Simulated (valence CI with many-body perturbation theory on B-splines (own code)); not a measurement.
## E1 line list for Mt¹⁰³⁺

Method: configuration interaction combined with many-body perturbation theory (CI+MBPT): four valence electrons over a frozen Dirac-Fock core [He], a basis of 11 s, 11 p, 9 d, 7 f, 5 g, 2 h, 1 i functions for each j, with the one-electron correlation potential Σ1, the two-electron term Σ2, the three-electron term Σ3, Breit, model QED; selected CI, second order for the rest (own B-spline code, finite nucleus).

The last digits are not significant, and no measured levels were compared; by estimate large intervals hold to a few tenths of a per cent, small ones and those within an open d or f shell to about a per cent. Among the levels kept, up to 280 cm⁻¹ of a level comes from second order outside the variational space, and about a tenth of that is noise between levels of different J, which matters for small intervals.

Lines 1 to 50 of 207 in falling wavelength, among levels below 2730.2 Ry, chosen from the strongest by gf and those to the six lowest levels. Wavelengths and rates use the calculated energies. Electric multipoles are in the length gauge, E1 and E2 with the static RPA response of the core. Weak lines are less certain than strong ones. Lines between different terms over intervals too small for the method are left out, as are lines whose strength nearly cancels. The highest levels of a list are the least certain.

Levels are named by their leading jj configuration (3d3/2^4 stands for four electrons in 3d with j = 3/2), which in mixed levels can hold well under half, so a name can repeat and another be missing. Letters in brackets count levels of one name in rising energy.

```csv
λ vac (Å),Upper,Lower,A (s⁻¹),S (a.u.) with core polarisation,S without
150.9,(2s^2 2p1/2 3d5/2) J=2,(2s 2p1/2^2 3d3/2) J=2,1.51e+06,1.28e-05,1.28e-05
149.7,(2s 2p1/2^2 3p1/2) J=1,(2s 2p1/2^2 3s) J=0,5.40e+08,2.68e-03,2.68e-03
148.2,(2s^2 2p1/2 3d5/2) J=2,(2s 2p1/2^2 3d3/2) J=1,5.57e+05,4.48e-06,4.48e-06
133.8,(2s 2p1/2^2 3d3/2) J=1,(2s 2p1/2^2 3p3/2) J=1,3.81e+08,1.35e-03,1.35e-03
131.6,(2s 2p1/2^2 3d3/2) J=2,(2s 2p1/2^2 3p3/2) J=1,4.09e+07,2.30e-04,2.30e-04
122.0,(2s^2 2p1/2 3d3/2) J=2,(2s^2 2p1/2 3p3/2) J=1,5.98e+07,2.68e-04,2.68e-04
118.1,(2s^2 2p1/2 3d3/2) J=2,(2s^2 2p1/2 3p3/2) J=2,5.71e+08,2.32e-03,2.32e-03
114.1,(2s 2p1/2^2 3d3/2) J=1,(2s 2p1/2^2 3p3/2) J=2,1.17e+08,2.56e-04,2.56e-04
112.5,(2s 2p1/2^2 3d3/2) J=2,(2s 2p1/2^2 3p3/2) J=2,7.01e+08,2.46e-03,2.46e-03
96.20,(2s^2 2p1/2 3d3/2) J=1,(2s^2 2p1/2 3p3/2) J=1,9.69e+08,1.28e-03,1.28e-03
93.75,(2s^2 2p1/2 3d3/2) J=1,(2s^2 2p1/2 3p3/2) J=2,1.67e+08,2.04e-04,2.04e-04
85.98,(2s^2 2p1/2 3p1/2) J=1,(2s^2 2p1/2 3s) J=1,6.12e+09,5.76e-03,5.76e-03
84.92,(2s^2 2p1/2 3p1/2) J=1,(2s^2 2p1/2 3s) J=0,3.22e+09,2.91e-03,2.92e-03
74.22,(2s 2p1/2^2 3p1/2) J=1,(2s 2p1/2^2 3s) J=1,1.04e+10,6.27e-03,6.27e-03
70.81,(2s 2p1/2^2 3p1/2) J=0,(2s 2p1/2^2 3s) J=1,1.74e+10,3.05e-03,3.05e-03
48.08,(2s^2 2p1/2 3p1/2) J=0,(2s^2 2p1/2 3s) J=1,6.07e+10,3.33e-03,3.33e-03
30.37,(2s 2p1/2 2p3/2^2) J=2 [a],(2s^2 2p3/2^2) J=2,4.68e+09,3.23e-04,3.24e-04
28.79,(2s 2p1/2^2 3p1/2) J=1,(2s^2 2p1/2 3p1/2) J=0,1.61e+10,5.69e-04,5.69e-04
27.78,(2s 2p1/2 2p3/2^2) J=3,(2s^2 2p3/2^2) J=2,1.98e+10,1.46e-03,1.47e-03
25.68,(2p1/2 2p3/2^3) J=1,(2s 2p3/2^3) J=1,7.88e+09,1.98e-04,1.98e-04
25.15,(2p1/2 2p3/2^3) J=2,(2s 2p3/2^3) J=1,2.51e+10,9.84e-04,9.86e-04
24.72,(2s 2p1/2^2 3d3/2) J=1,(2s^2 2p1/2 3d3/2) J=1,5.65e+09,1.27e-04,1.27e-04
24.65,(2s 2p1/2^2 3d3/2) J=2,(2s^2 2p1/2 3d3/2) J=1,2.61e+10,9.66e-04,9.67e-04
24.20,(2s 2p1/2^2 3d5/2) J=3,(2s^2 2p1/2 3d5/2) J=2,5.23e+10,2.56e-03,2.56e-03
24.19,(2s 2p1/2^2 3d5/2) J=3,(2s^2 2p1/2 3d5/2) J=3,2.37e+10,1.16e-03,1.16e-03
24.02,(2s 2p1/2 2p3/2^2) J=1 [a],(2s^2 2p3/2^2) J=0,1.21e+09,2.48e-05,2.48e-05
23.78,(2s 2p1/2 2p3/2^2) J=1 [b],(2s^2 2p3/2^2) J=0,3.00e+10,5.97e-04,5.98e-04
23.78,(2s 2p1/2^2 3s) J=1,(2s^2 2p1/2 3s) J=1,3.48e+10,6.93e-04,6.94e-04
23.76,(2s 2p1/2^2 3p3/2) J=2,(2s^2 2p1/2 3p3/2) J=1,1.45e+10,4.82e-04,4.83e-04
23.69,(2s 2p1/2^2 3s) J=1,(2s^2 2p1/2 3s) J=0,9.53e+09,1.88e-04,1.88e-04
23.61,(2s 2p1/2^2 3p3/2) J=2,(2s^2 2p1/2 3p3/2) J=2,2.26e+10,7.33e-04,7.34e-04
23.45,(2s 2p1/2^2 3d3/2) J=1,(2s^2 2p1/2 3d3/2) J=2,5.23e+10,9.98e-04,1.00e-03
23.38,(2s 2p1/2^2 3d3/2) J=2,(2s^2 2p1/2 3d3/2) J=2,2.85e+10,8.99e-04,9.00e-04
23.12,(2s 2p1/2^2 3d5/2) J=2,(2s^2 2p1/2 3d5/2) J=2,8.86e+09,2.70e-04,2.71e-04
23.11,(2s 2p1/2^2 3d5/2) J=2,(2s^2 2p1/2 3d5/2) J=3,5.28e+10,1.61e-03,1.61e-03
23.06,(2s 2p1/2^2 3p3/2) J=1,(2s^2 2p1/2 3p3/2) J=1,1.06e+10,1.92e-04,1.93e-04
22.91,(2s 2p1/2^2 3p3/2) J=1,(2s^2 2p1/2 3p3/2) J=2,5.32e+10,9.47e-04,9.48e-04
22.88,(2s 2p1/2^2 2p3/2) J=2,(2s^2 2p1/2 2p3/2) J=2,3.17e+10,9.37e-04,9.38e-04
22.78,(2s 2p1/2^2 3p1/2) J=1,(2s^2 2p1/2 3p1/2) J=1,3.97e+10,6.95e-04,6.96e-04
22.46,(2s 2p1/2^2 2p3/2) J=2,(2s^2 2p1/2 2p3/2) J=1,3.46e+10,9.67e-04,9.68e-04
22.45,(2s 2p1/2^2 3p1/2) J=0,(2s^2 2p1/2 3p1/2) J=1,9.88e+10,5.52e-04,5.52e-04
21.45,(2p1/2^2 2p3/2^2) J=2,(2s 2p1/2 2p3/2^2) J=1 [b],1.76e+09,4.28e-05,4.28e-05
21.26,(2p1/2^2 2p3/2^2) J=2,(2s 2p1/2 2p3/2^2) J=1 [a],3.77e+10,8.95e-04,8.96e-04
21.17,(2p1/2^2 2p3/2^2) J=2,(2s 2p1/2 2p3/2^2) J=2 [b],4.44e+10,1.04e-03,1.04e-03
20.47,(2s 2p1/2^2 3s) J=0,(2s^2 2p1/2 3s) J=1,3.99e+10,1.69e-04,1.69e-04
19.71,(2s 2p1/2 2p3/2^2) J=2 [b],(2s^2 2p3/2^2) J=2,3.74e+10,7.08e-04,7.09e-04
19.63,(2s 2p1/2 2p3/2^2) J=1 [a],(2s^2 2p3/2^2) J=2,5.22e+10,5.85e-04,5.85e-04
19.47,(2s 2p1/2 2p3/2^2) J=1 [b],(2s^2 2p3/2^2) J=2,2.56e+09,2.79e-05,2.80e-05
19.34,(2p1/2 2p3/2^3) J=1,(2s 2p3/2^3) J=2,9.05e+10,9.69e-04,9.70e-04
19.04,(2p1/2 2p3/2^3) J=2,(2s 2p3/2^3) J=2,5.88e+10,1.00e-03,1.00e-03
```

The calculation behind this took 2.5 min on one thread of Arm Neoverse V2. The host was shared with other jobs.
